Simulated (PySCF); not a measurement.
# Simulated characterisation data

Method: shieldings: GIAO PBE0/pcSseg-1, coordinates at the GFN2-xTB level, in PySCF (no solvent, non-relativistic, equivalent nuclei averaged, single conformer).

References, each an isolated molecule treated in the same way: 1H and 13C vs TMS. Where no couplings were computed, multiplicities follow the n + 1 count of equivalent neighbours, and m marks all less simple cases (inequivalent or close neighbours, rings, F or P nearby). Shifts are as computed. Against solution values, carbons near 30 ppm lie about +3 ppm off and those near 130 ppm about +5 ppm. Of 1211 compounds with measured shifts, 218 miss one by over three times the rms of a fit or turn the order of signals round; such compounds aren't used in these exercises. OH and NH positions are gas-phase values without hydrogen bonding to other molecules.

**1.** SMILES N[SiH2]C1(C)CCC1, C$_{5}$H$_{13}$NSi. 1H NMR (400 MHz, computed): δ 4.74 (s, 2H), 2.16 (m, 2H), 1.98 (m, 1H), 1.88 (m, 1H), 1.69 (m, 2H), 1.17 (s, 3H), -0.06 (br s, 2H). 13C{1H} NMR (computed): δ 31.4 (CH2), 28.6 (CH3), 23.4 (C), 16.3 (CH2).

**2.** SMILES CN(C)[C@@H]1CC[SiH2]1, C$_{5}$H$_{13}$NSi. 1H NMR (400 MHz, computed): δ 4.72 (m, 1H), 4.64 (m, 1H), 2.53 (m, 1H), 2.32 (m, 1H), 2.17 (m, 1H), 2.04 (s, 6H), 1.21 (m, 1H), 1.15 (m, 1H). 13C{1H} NMR (computed): δ 61.2 (CH), 45.9 (CH3), 31.4 (CH2), 1.6 (CH2).

**3.** SMILES Cl[Si@@H]1COC[C@H](C2CC2)O1, C$_{6}$H$_{11}$ClO$_{2}$Si. 1H NMR (400 MHz, computed): δ 5.42 (m, 1H), 3.90 (m, 1H), 3.78 (m, 1H), 3.52 (m, 1H), 3.41 (m, 1H), 3.13 (m, 1H), 0.70 (m, 1H), 0.61 (m, 1H), 0.44 (m, 1H), 0.39 (m, 1H), 0.04 (m, 1H). 13C{1H} NMR (computed): δ 85.5 (CH), 77.6 (CH2), 67.1 (CH2), 16.9 (CH), 5.8 (CH2), 3.6 (CH2).

**4.** 2,3,4-trimethyl-2-pentene (SMILES CC(C)=C(C)C(C)C). 1H NMR (400 MHz, computed): δ 2.69 (sept, 1H), 1.87 (s, 3H), 1.75 (s, 3H), 1.56 (s, 3H), 0.97 (d, 6H). 13C{1H} NMR (computed): δ 142.4, 130.4, 34.9, 24.2, 22.7, 21.7, 14.9.

Run times: 4 timed runs behind this (PBE0/pcSseg-1 NMR shielding; inputs of 20 to 24 atoms) took 33 to 69 s of wall time each, on one thread of various Arm Neoverse and Intel Xeon processors (where recorded). Some hosts were shared, so the times are rough.
